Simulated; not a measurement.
A rate constant, worked out

An elementary step of GeH$_{4}$SO, singlet (GeH₄SO ([OH][GeH2][SH]) → GeH₂O ([O][GeH2]) + H₂S (still joined by a long Ge–S bond); Ge–S, O–H broken or loosened, S–H formed or tightened). The start structure is the reactant molecule, and the electronic barrier above it is 2.514 eV by CCSD(T) at an estimated basis limit (MP2 extrapolated from triple and quadruple zeta, plus CCSD(T) − MP2 in triple zeta). Program: an electronic-structure code. Basis: def2-TZVPP and def2-QZVPP. Cores are frozen in the correlated methods. Filled d shells of the heavier atoms are correlated. The def2 sets are not built for correlating such inner shells, so the correlated values are less sure here. Extrapolation: Hartree–Fock as exp(−7.88 √X), correlation as X^−2.97. Harmonic wavenumbers at PBE0-D4/def2-TZVP, in cm⁻¹:

Start: 161, 205, 274, 409, 474, 648, 706, 751, 807, 857, 947, 2158, 2192, 2713, 3888.

Saddle: 377i, 189, 241, 380, 490, 528, 578, 688, 890, 917, 1179, 2007, 2102, 2113, 2718.

(1) Work out the transition-state-theory rate constant at 800 K from these numbers alone (harmonic vibrations; rotation, path degeneracy and anharmonicity left out), and the Wigner tunnelling factor. Use 1 cm⁻¹ = 1.2398 × 10⁻⁴ eV and k_B = 8.617 × 10⁻⁵ eV/K.

No T1 diagnostic of these runs exceeds 0.020.

Answers

(1) Zero-point energies, half the sums: start 17190/2 cm⁻¹ = 1.0656 eV; saddle, real modes only, 15020/2 cm⁻¹ = 0.9311 eV.
Barrier with zero-point energy: 2.514 + 0.9311 − 1.0656 = 2.3795 eV.
k_BT = 0.06894 eV, so the barrier is 34.52 k_BT.
Vibrational partition functions from the zero-point level, ln q = −Σ ln(1 − exp(−hν/k_BT)): start 6.471, saddle 5.443.
k = (k_BT/h) exp(ln q‡ − ln q) exp(−E0/k_BT), with log₁₀(k_BT/h in s⁻¹) = 13.22: log₁₀ k = 13.22 + (-1.028 − 34.52)/2.3026 = -2.22, so k ≈ 6 × 10^(-3) s⁻¹.
Wigner factor: 1 + (hν‡/k_BT)²/24 = 1 + (0.68)²/24 = 1.02. A change of 1 kcal/mol (0.043 eV) in the barrier would change k by a factor of 1.9 at this temperature.

Labels in which every atom is bracketed show which atoms are joined, not bond orders.

For scale, one of the runs: CCSD(T)/def2-TZVPP, 177 basis functions, launched by `dft run in.yaml --threads 2 --pin off --events-out ev --progress --plain --max-ram 4352MiB`. Time: 37 s of wall clock on 2 CPU threads of an Intel Xeon Platinum 8375C; the host was shared. Peak host memory: 1.6 GiB.
